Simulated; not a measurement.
Start from `BSC=C` and change one atom or group to get `C=CSC`.

PBE0-D4/def2-TZVP geometries, multiplicity 1. Each molecule was computed in one conformer, which needn't be the lowest.

```tsv
property	`BSC=C`
LUMO energy (PBE0/def2-TZVPP) / eV	-1.37
HOMO–LUMO gap (PBE0/def2-TZVPP) / eV	5.89
HOMO–LUMO gap (B3LYP/def2-TZVPP) / eV	5.48
size of the dipole moment (PBE/def2-TZVPP) / D	1.37
HOMO energy (PBE0/def2-TZVPP) / eV	-7.26
zero-point energy (PBE0-D4/def2-TZVP) / kJ/mol	170.9
```

(1) Give the same properties after the change, and the shifts. (Best estimate.)

Results:

(1) The calculation gave: 
```json
{"property": "LUMO energy (PBE0/def2-TZVPP) / eV", "`C=CSC`": "-0.01", "shift": "1.36"}
{"property": "HOMO–LUMO gap (PBE0/def2-TZVPP) / eV", "`C=CSC`": "6.14", "shift": "0.25"}
{"property": "HOMO–LUMO gap (B3LYP/def2-TZVPP) / eV", "`C=CSC`": "5.70", "shift": "0.22"}
{"property": "size of the dipole moment (PBE/def2-TZVPP) / D", "`C=CSC`": "1.53", "shift": "0.16"}
{"property": "HOMO energy (PBE0/def2-TZVPP) / eV", "`C=CSC`": "-6.15", "shift": "1.11"}
{"property": "zero-point energy (PBE0-D4/def2-TZVP) / kJ/mol", "`C=CSC`": "212.1", "shift": "41.2"}
```

With PBE0 the HOMO rises by 1.11 eV and the LUMO rises by 1.36 eV, so the gap widens by about 0.25 eV. PBE moves the HOMO by 1.21 eV and ωB97M-V by 1.07 eV. The zero-point energy changes by 41.2 kJ/mol with +3 modes. Dipoles are sizes alone; their direction can turn.

B3LYP here is the variant with VWN-RPA as its local correlation; programs differ in this.

Positive LUMOs are unbound, so they and the gaps depend on the basis.

Wall times of runs on species here (9 to 10 atoms): PBE0-D4/def2-TZVPP single point (2 runs), 2.6 to 3.5 s each; B97M-V/def2-TZVPP single point (2 runs), 7 to 8 s each; wB97M-V/def2-TZVPP single point (2 runs), 9 to 18 s each; PBE0-D4/def2-TZVP relaxation (2 runs), 20 to 62 s each; PBE0-D4/def2-TZVP vibrational analysis (2 runs), 1.8 to 3 min each. They ran on 2 threads of AMD EPYC 7B13 (where recorded). Some hosts were shared, so the times are rough. The program was a development build.
